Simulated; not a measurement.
Consider the isomerisation: `COB(C)[SiH3]` → `B[SiH](C)CO`.

Gas-phase electronic energies from the program, PBE0-D4/def2-TZVP geometries. CCSD(T)/CBS adds triple-zeta CCSD(T) − MP2 to the extrapolated MP2 energy (def2 sets, frozen cores). DFT in def2-TZVPP. HSE06 is defined as in plane-wave codes. One conformer a species, not always the lowest.

`COB(C)[SiH3]`:

```xyz
14

C     1.104    0.102   -1.805
O     1.156   -0.413   -0.494
B     0.187   -0.257    0.432
C     0.425   -0.907    1.836
Si   -1.539    0.782    0.049
H     1.966    0.753   -1.963
H     0.188    0.673   -1.987
H     1.153   -0.727   -2.514
H    -0.385   -1.606    2.077
H     1.378   -1.436    1.906
H     0.387   -0.144    2.622
H    -1.276    2.195   -0.357
H    -2.411    0.819    1.256
H    -2.331    0.165   -1.057
```

`B[SiH](C)CO`:

Z-matrix (Å, degrees):
```
Si
C 1 1.882
C 1 1.898 2 109.3
B 1 2.014 2 108.3 3 -120.0
H 1 1.497 2 109.7 3 120.0
H 2 1.093 1 109.9 3 -64.6
H 2 1.092 1 111.8 3 175.1
H 2 1.092 1 110.2 3 54.3
O 3 1.426 1 110.8 2 -66.4
H 3 1.094 1 110.2 2 50.7
H 3 1.099 1 111.8 2 168.6
H 4 1.201 1 123.2 2 105.5
H 4 1.197 1 121.1 2 -72.5
H 9 0.961 3 107.9 1 -58.7
```

```csv
level,ΔE (kJ/mol)
r2SCAN0-D4,184.4
PBE-QIDH,182.3
BLYP,188.3
r2SCANh,185.3
HSE06,183.0
MP2/def2-SVP,212.0
SCS-MP2/def2-TZVPP,181.0
SCS-MP2/def2-QZVPP,178.8
```

(1) What does CCSD(T)/CBS give? (Best estimate.)

Largest T1 diagnostic among the species: 0.014.

## Answers

(1) Computed: +178.5 kJ/mol. The listed levels differ from it by 5.9, 3.8, 9.8, 6.8, 4.5, 33.5, 2.5, 0.3 kJ/mol.

Leaving LDA and LC-ωPBE aside and taking each functional with its dispersion term where it has one, the values, not all of them listed here, spread over 11.6 kJ/mol, from revPBE-D4 to B97M-V. LDA lies +16.2 kJ/mol from PBE without D4. At CCSD(T), def2-SVP lies +34.8 kJ/mol from the extrapolated value and def2-TZVPP +4.0 kJ/mol.

CCSD(T)/CBS has its own doubt, a few kJ/mol and more with outer-core shells, so smaller differences from it don't rank the levels.

Wall times of runs on species here (14 atoms): revPBE-D4/def2-TZVPP single point (2 runs), 1.3 to 1.9 s each; LC-wPBE/def2-TZVPP single point (2 runs), 1.8 to 2.4 s each; r2SCAN0-D4/def2-TZVPP single point (2 runs), 2.7 to 3.6 s each; B97M-V/def2-TZVPP single point (2 runs), 4.5 to 6.5 s each; PBE0-D4/def2-TZVP relaxation (2 runs), 13 to 37 s each; CCSD(T)/def2-TZVPP single point (2 runs), 2.6 to 2.8 min each. They ran on 4 threads of AMD EPYC 9B14 or Intel Xeon 6975P-C. The hosts were shared with other jobs. The program was a development build.
